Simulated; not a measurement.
The gradient vanishes at this geometry of [TeH3]− (point group D3h).

```xyz
4

Te    -0.0002     0.0000     0.0000
H      1.9734     0.0000     0.0000
H     -0.9866     1.7097     0.0000
H     -0.9866    -1.7097     0.0000
```
Charge -1, spin multiplicity 1.

**Question.** A frequency calculation with PBE/def2-TZVPD with def2 ECPs, restricted as run follows. What does it show?

**Answer.** Saddle of order 2, 557i, 556i cm⁻¹. Modes (cm⁻¹): 557i, 556i, 631, 833, 834, 1347. The lowest imaginary mode moves mainly H4, H3, H2. Stepping along it and relaxing lowers the energy by 1.03 eV: the bonds are kept, in a shape that is T-shaped and planar (that point against this one: H–Te 1.67/1.97 against 1.97 Å; sorted bond angles differing by up to 45°), and the point group is then C2v (minimum).
